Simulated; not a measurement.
Values are calculated unless marked as measured or tabulated.
Rn2+, configuration [Xe] 4f14 5d10 6s1 6p4 5f1 (not the ground configuration). Level of theory: scalar-relativistic Kohn-Sham, r2SCAN, spin-polarised, spherical densities, finite nucleus; open shells are filled with parallel spins first (spin-orbit coupling, left out, can overturn this in heavy ions); meta-GGA in the generalised Kohn-Sham scheme; Fermi nuclear charge, rms radius 5.6915 fm (a radial shooting solver on a logarithmic mesh with Libxc functionals).

Unscreened Slater integrals over Kohn-Sham orbitals (eV). They are taken over the spin-up orbitals. Empty in this configuration: 7s.

integral     value
F0(5f,5f)   8.6021
F2(5f,5f)   3.9277
F4(5f,5f)   2.4409
F6(5f,5f)   1.7494
F0(5f,6p)   9.7034
F2(5f,6p)   4.6672
G2(5f,6p)   4.0105
G4(5f,6p)   2.7443
F0(5f,6s)   10.438
G3(5f,6s)   3.2800
F0(5f,5d)   11.700
F2(5f,5d)   3.8124
F4(5f,5d)   2.1080
G1(5f,5d)   3.6164
G3(5f,5d)   2.1614
G5(5f,5d)   1.5140
F0(5f,7s)   6.6391
G3(5f,7s)   1.4999
F0(6p,6p)   11.213
F2(6p,6p)   6.1674
F0(6p,6s)   12.177
G1(6p,6s)   7.7251
F0(6p,5d)   13.646
F2(6p,5d)   4.5477
G1(6p,5d)   1.5684
G3(6p,5d)   1.4202
F0(6p,7s)   7.0880
G1(6p,7s)  0.77592
F0(6s,6s)   13.585
F0(6s,5d)   16.002
G2(6s,5d)   3.0449
F0(6s,7s)   7.2875
G0(6s,7s)  0.37617
F0(5d,5d)   22.801
F2(5d,5d)   12.029
F4(5d,5d)   8.1132
F0(5d,7s)   7.6684
G2(5d,7s)  0.36655
F0(7s,7s)   5.8818

Derived for the open shells (J is the average intra-shell exchange parameter used in DFT+U). 6p: J = F2/5 = 1.233 eV. 5f: F4/F2 = 0.621, F6/F2 = 0.445, J = (286 F2 + 195 F4 + 250 F6)/6435 = 0.3165 eV.

Timing: the run behind this took 0.27 s (wall time) on one thread (processor not recorded).
